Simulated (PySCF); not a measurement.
Compound: C4HBCl2.
Numbering: `[CH:1]#[C:2][C:3]#[C:4][B:5]([Cl:6])[Cl:7]` (hydrogens: H8 on C1)

Structure used (PBE0-D3(BJ)/def2-SVP), in Å, numbered top down from 1:
```xyz
8
C4HBCl2 angstrom
C      2.990   -0.043   -0.163
C      1.791   -0.027    0.048
C      0.447   -0.013    0.288
C     -0.760    0.003    0.505
B     -2.245    0.026    0.779
Cl    -3.102    1.548    0.845
Cl    -3.116   -1.467    1.034
H      4.048   -0.047   -0.352
```

Jobs on this species (8 atoms, 64 electrons) with PySCF (density fitting). Hardware of each: Arm Neoverse V1, one thread, shared host. The host was shared with other jobs, so the times are rough. Peak memory is the resident size of the whole Python process, interpreter and libraries included.

Question: Rank these jobs by wall time, shortest first.
A. PBE0/cc-pVTZ; shieldings, charges and field gradients; 232 basis functions
B. PBE0/6-31G*; shieldings, charges and field gradients; 108 basis functions
C. B3LYP/def2-TZVP; spin–spin couplings from 6 perturbed nuclei; 235 basis functions

Answer: B (9.1 s), A (29 s), C (54 s).

All jobs:

| level and settings | work | basis functions | SCF cycles | wall time | peak memory |
| --- | --- | --- | --- | --- | --- |
| PBE0/def2-SVP | shieldings, charges and field gradients | 111 | 14 | 8.9 s | 0.58 GiB |
| PBE0/6-31G* | shieldings, charges and field gradients | 108 | 14 | 9.1 s | 0.56 GiB |
| PBE0/cc-pVTZ | shieldings, charges and field gradients | 232 | 14 | 29 s | 1.0 GiB |
| mPW1PW91/pcSseg-2 | shieldings | 280 | 14 | 34 s | 1.0 GiB |
| PBE0/IGLO-III | shieldings, charges and field gradients | 273 | 15 | 35 s | 1.0 GiB |
| B3LYP/pcSseg-2 | shieldings | 280 | 15 | 38 s | 1.1 GiB |
| KT3/pcSseg-2 | shieldings | 280 | 17 | 44 s | 0.85 GiB |
| OPBE/pcSseg-2 | shieldings | 280 | 17 | 44 s | 0.85 GiB |
| B3LYP/def2-TZVP | spin–spin couplings from 6 perturbed nuclei | 235 | 16 | 54 s | 0.88 GiB |

What do all jobs in the table cost together?

About 4.9 min; the longest takes about 18 % of that, and about 6.1 times as long as the shortest.
